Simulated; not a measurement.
The numbers below are computed, except where a source is named.
Species: Mn+. Configuration: [Ar] 3d5 4s1.

Level of theory: non-relativistic Kohn-Sham, r2SCAN, spin-polarised, spherical densities, point nucleus; open shells are filled with parallel spins first; meta-GGA in the generalised Kohn-Sham scheme (a radial shooting solver on a logarithmic mesh with Libxc functionals).

Energy parts (Ry):
part                       energy
total                 -2301.44633
kinetic                2299.66232
electron-nucleus      -5455.30472
Hartree                 958.02465
exchange-correlation   -103.82858

Orbitals (lengths in bohr, moments of r in powers of bohr; r(max) is where P^2 peaks):
orbital  occ.  eigenvalue (Ry)      <r>     <r^2>   r(max)
1s up       1        -470.6671  0.06158  0.005086  0.04054
1s down     1        -470.6669  0.06158  0.005087  0.04054
2s up       1        -55.08068   0.2821   0.09400   0.2350
2s down     1        -54.87253   0.2814   0.09346   0.2348
2p up       3        -47.16699   0.2485   0.07588   0.1897
2p down     3        -47.00976   0.2477   0.07533   0.1894
3s up       1         -7.15607   0.8591    0.8515   0.7424
3s down     1         -6.65675   0.8641    0.8616   0.7444
3p up       3         -4.86622   0.9070    0.9690   0.7551
3p down     3         -4.36575   0.9130    0.9821   0.7583
3d up       5         -1.24883    1.156     1.747   0.7601
3d down     0         -0.74474    1.225     2.043   0.7725
4s up       1         -0.93524    2.754     8.631    2.365

The highest occupied level is 4s up at -12.725 eV. The density falls to 0.001 e/bohr^3 at r = 3.90 bohr. Spin moment in Bohr magnetons: 6.

Timing: the calculation behind this took 0.15 s of wall time on one thread (processor not recorded).
